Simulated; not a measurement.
`[CH3][Zn][NH2]` + H₂ → `[NH2][ZnH]` + CH₄  (hydrogenolysis of a Zn–C bond)

Computed with an electronic-structure code on PBE0-D4/def2-TZVP structures; ΔE is electronic, products minus reactants. CCSD(T)/CBS adds triple-zeta CCSD(T) − MP2 to the extrapolated MP2 energy (def2 sets, frozen cores). This one scheme is used for every species. DFT in def2-TZVPP. Scalar relativity is left out up to krypton. One conformer a species, not always the lowest.

```csv
level,ΔE (kJ/mol),difference from CCSD(T)/CBS
B2PLYP,-44.3,-7.2
PBE-QIDH,-42.7,-5.6
PBE,-40.8,-3.7
revPBE,-42.4,-5.3
r2SCAN,-42.0,-4.9
r2SCAN0,-45.6,-8.5
MP2/def2-SVP,-42.8,-5.7
CCSD(T)/def2-SVP,-49.4,-12.3
SCS-MP2/def2-TZVPP,-40.2,-3.1
CCSD/CBS(def2),-41.8,-4.7
CCSD(T)/CBS,-37.1,0
```

Largest T1 diagnostic among the species: 0.016.

From PBE to PBE0 (25 % exact exchange), in def2-TZVPP and without D4, ΔE moves by −4.7 kJ/mol. The D4 term adds +3.8 kJ/mol with B3LYP and +2.1 kJ/mol with PBE0; it sums over pairs of atoms, weighted by their polarisabilities, and B3LYP, whose exchange is more repulsive, gets the larger term.

B3LYP here is the variant with VWN-RPA as its local correlation; programs differ in this.

Wall times of runs on species here (2 to 8 atoms): CCSD(T)/def2-SVP single point (2 runs), 0.1 to 0.2 s each on 2 threads; PBE0-D4/def2-TZVP vibrational analysis (4 runs), 0.15 to 43 s each on 2 to 4 threads. The processor was Arm Neoverse V2 (where recorded). Some hosts were shared, so the times are rough. The program was a development build.
